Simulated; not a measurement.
Results at the PBE0-D4/def2-TZVP geometry: HOMO–LUMO gap (ωB97M-V/def2-TZVPP) 10.07 eV; LUMO energy (PBE0/def2-TZVPP) -1.98 eV; LUMO energy (ωB97M-V/def2-TZVPP) 0.35 eV.

Each molecule was computed in one conformer, which needn't be the lowest.

(1) Which molecule gave them?
A. `C[Si](F)(F)C=O`
B. `BC(=O)CO`
C. `F[C@@H]1CO[Si@H]1F`
D. `CO/C=C/O`

Answers

(1) A. The others give `BC(=O)CO`: 10.00, -0.80, 1.02; `F[C@@H]1CO[Si@H]1F`: 12.26, -0.11, 1.64; `CO/C=C/O`: 10.71, 0.99, 2.45.

Wall time of a run on species here: PBE0-D4/def2-TZVP vibrational analysis, 3.2 min. It ran on 2 threads of Arm Neoverse V1. Shared host; development build.
